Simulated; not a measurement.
Reactions of C₂H₇FSSi, SMILES `CS[SiH2]CF`.

Program: an electronic-structure code. Geometries: PBE0-D4/def2-TZVP. ΔE: electronic, gas phase. CCSD(T)/CBS is the MP2 limit (def2-TZVPP, def2-QZVPP) plus CCSD(T) − MP2 in def2-TZVPP, frozen cores. This one scheme is used for every species, atoms too. For atomizations the MP2-based limit and the directly extrapolated one differ by several kJ/mol either way, and by 10 to 25 for some Ge, Se and Sn compounds, so smaller differences from it don't rank the levels. DFT in def2-TZVPP. Open shells (•) are unrestricted, without spin–orbit coupling. Spin–orbit coupling would lower the free atoms: a little for C, F, S, Si. Elements past krypton have def2 core potentials. For Ge, Zr outer-core shells are correlated without core-valence functions, so the limit isn't a true one: a few kJ/mol of doubt a bond, and 10 to 20 or more in all where bonds break to atoms. Scalar relativity is left out up to krypton. One conformer a species, not always the lowest. Close contacts that the SMILES don't draw, and that count in the energies: S···B 2.10 Å in `BC[SiH2]SC`.

| reaction | HF/CBS(def2) (kJ/mol) | PBE-D4 (kJ/mol) | B2PLYP (kJ/mol) | CCSD(T)/CBS(def2) (kJ/mol) |
| --- | --- | --- | --- | --- |
| `CS[SiH2]CF` + BH₃ → `BC[SiH2]SC` + H–F | -59 | -160 | -124 | -146 |
| `CS[SiH2]CF` + `C#CO` → `C#COCF` + `CS[SiH3]` | 21 | 42 | 35 | 41 |
| `CS[SiH2]CF` → `CSCF` + `[SiH2]` | 285 | 307 | 298 | 306 |
| `CS[SiH2]CF` + `N#CO` → `N#COCF` + `CS[SiH3]` | 19 | 39 | 33 | 39 |
| `CS[SiH2]CF` → `CF` + `CS[SiH]` | 128 | 131 | 128 | 138 |
| `CS[SiH2]CF` + H₂ → `FC[SiH3]` + CH₃SH | 13 | 48 | 34 | 43 |
| `CS[SiH2]CF` + CH₃OH → `CO[SiH2]CF` + CH₃SH | -53 | -20 | -38 | -32 |
| `CS[SiH2]CF` + `[NH2][Ge]([F])([F])[F]` → `C[NH][Ge]([F])([F])[F]` + `FC[SiH2]S` | 20 | 29 | 26 | 28 |
| `CS[SiH2]CF` + `C[NH][Zr]([F])([F])[F]` → `C[N](C)[Zr]([F])([F])[F]` + `FC[SiH2]S` | 12 | 11 | 9 | 10 |
| `CS[SiH2]CF` → 2 C• + F• + 7 H• + S• + Si• | 3099 | 4258 | 4140 | 4198 |

Largest T1 diagnostic: 0.016, for `C[NH][Zr]([F])([F])[F]`.

Wall-clock times of runs on species here (2 to 14 atoms): PBE0-D4/def2-TZVPP single point (23 runs), 0.05 to 7 s each on 2 to 4 threads, plus one NVIDIA H100 GPU for one of the runs; PBE0-D4/def2-TZVP vibrational analysis (21 runs), 0.15 s to 3.8 min each on 2 to 4 threads, plus one NVIDIA H100 GPU for one of the runs. They ran on various AMD EPYC, Arm Neoverse and Intel Xeon processors (where recorded). Some hosts and some GPUs were shared, so the times are rough. The program was a development build.
